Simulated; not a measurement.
`C[S][Zn][NH2]` + `C[O][In]([CH3])[Cl]` → `C[S][Zn][Cl]` + `C[O][In]([CH3])[NH2]`  (redistribution)

Isolated molecules relaxed with PBE0-D4/def2-TZVP; ΔE leaves out vibrations. CBS: MP2 limit from def2 TZ/QZ plus the TZ coupled-cluster correction, frozen cores. Functionals use def2-TZVPP. B3LYP here is the variant with VWN-RPA as its local correlation; programs differ in this. def2 core potentials past Kr. For In outer-core shells are correlated without core-valence functions, which leaves a few kJ/mol of doubt a bond. Scalar relativity is left out up to krypton. Each species was taken in one conformer, which may not be the lowest.

`C[S][Zn][NH2]`:

Cartesian coordinates in Å:
```
C 0.410 -1.805 -0.912
S -1.028 -0.710 -1.156
Zn -0.612 0.917 0.193
N -0.166 2.235 1.358
H 0.262 -2.660 -1.572
H 0.473 -2.168 0.113
H 1.343 -1.314 -1.187
H -0.741 2.359 2.179
H 0.059 3.145 0.984
```

`C[O][In]([CH3])[Cl]`:

```xyz
11

C     1.551   -0.613    1.721
O     0.550    0.204    1.168
In   -0.283   -0.092   -0.591
C    -1.799    1.099   -1.475
Cl    0.654   -1.987   -1.602
H     2.443   -0.013    1.935
H     1.852   -1.440    1.066
H     1.200   -1.044    2.666
H    -2.692    0.490   -1.612
H    -1.454    1.448   -2.447
H    -2.023    1.947   -0.830
```

`C[S][Zn][Cl]`:

Cartesian coordinates in Å:
```
C 0.723 0.608 0.742
S -0.422 -0.790 0.991
Zn -1.207 -1.091 -0.989
Cl -1.982 -1.397 -2.915
H 1.525 0.356 0.051
H 1.160 0.813 1.719
H 0.203 1.501 0.401
```

`C[O][In]([CH3])[NH2]`:

```xyz
13

C     2.263    0.674    0.287
O     1.018    1.079   -0.199
In   -0.591   -0.101   -0.102
C    -2.397    0.646   -0.938
N    -0.069   -1.893    0.663
H     2.628   -0.253   -0.181
H     2.265    0.513    1.377
H     3.004    1.455    0.078
H    -2.208    1.631   -1.363
H    -3.165    0.724   -0.169
H    -2.751   -0.026   -1.720
H    -0.770   -2.504    1.052
H     0.774   -1.947    1.214
```

| species | B3LYP-D4 energy (Eh) |
| --- | --- |
| `C[S][Zn][NH2]` | -2273.62896 |
| `C[O][In]([CH3])[Cl]` | -805.61923 |
| `C[S][Zn][Cl]` | -2677.92203 |
| `C[O][In]([CH3])[NH2]` | -401.32445 |

Work out ΔE.

ΔE = (-2677.92203) + (-401.32445) − (-2273.62896) − (-805.61923) = 0.00171 Eh = +1.1 kcal/mol. CCSD(T)/CBS gives -0.8 kcal/mol.

Largest T1 diagnostic among the species: 0.015.

In def2-TZVPP, CCSD(T) changes the Hartree–Fock value by +2.4 kcal/mol (the triples alone add +0.5 kcal/mol) and MP2 changes it by +3.2 kcal/mol. From PBE to PBE0 (25 % exact exchange), in def2-TZVPP and without D4, ΔE moves by −1.2 kcal/mol.

Wall-clock times of runs on species here (7 to 13 atoms): PBE0-D4/def2-TZVPP single point (4 runs), 2 to 7 s each on 2 to 4 threads, plus one NVIDIA H100 GPU for one of the runs; B3LYP-D4/def2-TZVPP single point (4 runs), 2.7 to 29 s each on 2 to 4 threads, plus one NVIDIA H100 GPU for one of the runs; PBE0-D4/def2-TZVP vibrational analysis (3 runs), 54 s to 2.6 min each on 2 to 4 threads, plus one NVIDIA H100 GPU for one of the runs; CCSD(T)/def2-TZVPP single point (2 runs), 18 s to 5.1 min each on 2 to 4 threads, plus one NVIDIA H100 GPU for one of the runs. They ran on various AMD EPYC, Arm Neoverse and Intel Xeon processors. The hosts and some GPUs were shared, so the times are rough. The program was a development build.
